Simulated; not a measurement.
`CB[Te][AlH2]` + `[NH2][AlH2]` → `[AlH2][NH][AlH2]` + `CB[TeH]`  (ligand exchange at the Al–Te bond)

Gas-phase electronic energies from the program, PBE0-D4/def2-TZVP geometries. CCSD(T)/CBS is the MP2 limit (def2-TZVPP, def2-QZVPP) plus CCSD(T) − MP2 in def2-TZVPP, frozen cores. This one scheme is used for every species. DFT in def2-TZVPP. HSE06 is defined as in plane-wave codes. def2 core potentials past Kr. For Te outer-core shells are correlated without core-valence functions, which leaves a few kJ/mol of doubt a bond. One conformer a species, not always the lowest.

```json
{"level": "LDA (SPW92)", "ΔE (kJ/mol)": "11.4", "difference from CCSD(T)/CBS": "0.5"}
{"level": "PBE-D4", "ΔE (kJ/mol)": "14.8", "difference from CCSD(T)/CBS": "3.9"}
{"level": "r2SCANh-D4", "ΔE (kJ/mol)": "10.6", "difference from CCSD(T)/CBS": "-0.3"}
{"level": "r2SCAN0-D4", "ΔE (kJ/mol)": "13.0", "difference from CCSD(T)/CBS": "2.1"}
{"level": "ωB97X-V", "ΔE (kJ/mol)": "7.5", "difference from CCSD(T)/CBS": "-3.4"}
{"level": "r2SCANh", "ΔE (kJ/mol)": "10.2", "difference from CCSD(T)/CBS": "-0.7"}
{"level": "HSE06", "ΔE (kJ/mol)": "16.5", "difference from CCSD(T)/CBS": "5.6"}
{"level": "LC-ωPBE", "ΔE (kJ/mol)": "10.0", "difference from CCSD(T)/CBS": "-0.9"}
{"level": "CCSD/def2-SVP", "ΔE (kJ/mol)": "1.4", "difference from CCSD(T)/CBS": "-9.5"}
{"level": "CCSD(T)/def2-TZVPP", "ΔE (kJ/mol)": "5.0", "difference from CCSD(T)/CBS": "-5.9"}
{"level": "CCSD(T)/CBS", "ΔE (kJ/mol)": "10.9", "difference from CCSD(T)/CBS": "0"}
```

Largest T1 diagnostic among the species: 0.013.

From r2SCAN to r2SCAN0 (25 % exact exchange), in def2-TZVPP and without D4, ΔE moves by +3.8 kJ/mol. Leaving LDA and LC-ωPBE aside and taking each functional with its dispersion term where it has one, the values, not all of them listed here, spread over 19.2 kJ/mol, from B97M-V to HSE06-D4.

CCSD(T)/CBS has its own doubt, a few kJ/mol and more with outer-core shells, so smaller differences from it don't rank the levels.

Wall-clock times of runs on species here (6 to 10 atoms): PBE-D4/def2-TZVPP single point (4 runs), 1.7 to 2.8 s each on 2 to 4 threads; CCSD(T)/def2-SVP single point (4 runs), 0.87 to 6 s each on 2 to 4 threads; r2SCAN0-D4/def2-TZVPP single point (4 runs), 2.5 to 6 s each on 2 to 4 threads; wB97X-V/def2-TZVPP single point (4 runs), 4 to 9 s each on 2 to 4 threads; CCSD(T)/def2-TZVPP single point (4 runs), 8 s to 2.4 min each on 2 to 4 threads; CCSD(T)/def2-QZVPP single point, 77 s on 2 threads. They ran on Intel Xeon 6975P-C or Intel Xeon at 2.8 GHz (where recorded). Some hosts were shared, and the program was a development build.
